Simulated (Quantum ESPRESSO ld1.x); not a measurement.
Q: All-electron atom: Th+ in [Hg] 6p4 6d3 7s2 (not the ground configuration). All-electron calculation, non-relativistic Kohn-Sham, LDA (Slater exchange, VWN5 correlation), spin-polarised, spherical densities, point nucleus; open shells are filled with parallel spins first; relativity is left out, which matters for an element this heavy. Program: ld1.x of Quantum ESPRESSO 7.5. Some entries of the table are withheld. Estimate them.

orbital  occ.  eigenvalue (eV)  r(max) (bohr)  <r^2> (bohr^2)
1s up       1         -95917.4          0.011       0.0003776
1s down     1         -95917.3          0.011       0.0003776
2s up       1         -16566.3          0.061        0.005808
2s down     1         -16566.2          0.061        0.005808
2p up       3         -16018.5          0.047        0.004266
2p down     3         -16018.4          0.047        0.004266
3s up       1         -4150.52          0.163         0.03515
3s down     1         -4150.43          0.163         0.03515
3p up       3         -3883.21          0.153         0.03209
3p down     3         -3883.11          0.153         0.03209
3d up       5         -3382.26          0.120         0.02434
3d down     5         -3382.15          0.120         0.02433
4s up       1         -1041.18          0.358          0.1598
4s down     1         -1041.02          0.358          0.1597
4p up       3         -919.033          0.355          0.1608
4p down     3         -918.871          0.355          0.1608
4d up       5         -691.273          0.344          0.1608
4d down     5         -691.100          0.344          0.1608
4f up       7         -376.771          0.293          0.1549
4f down     7         -376.596          0.293          0.1548
5s up       1         -237.629          0.741          0.6875
5s down     1         -237.203          0.741          0.6868
5p up       3         -191.236          0.765          0.7550
5p down     3         -190.788          0.765          0.7535
5d up       5         -110.724          0.835          0.9599
5d down     5         -110.149          0.829          0.9532
6s up       1         -47.6394           1.57             (1)
6s down     1         -45.1801           1.56             (2)
6p up       3         -33.9751            (3)           3.952
6p down     1         -31.3584            (4)           3.960
6d up       3              (5)           2.16           7.149
6d down     0              (6)           2.20           7.894
7s up       1          -9.9847           3.55           16.76
7s down     1          -9.0945           3.70           18.44

A: 
(1) 6s up <r^2> (bohr^2): 3.212
(2) 6s down <r^2> (bohr^2): 3.182
(3) 6p up r(max) (bohr): 1.72
(4) 6p down r(max) (bohr): 1.70
(5) 6d up eigenvalue (eV): -13.8930
(6) 6d down eigenvalue (eV): -11.5570

The calculation behind this needed 1.8 s of wall time on one thread (processor not recorded).
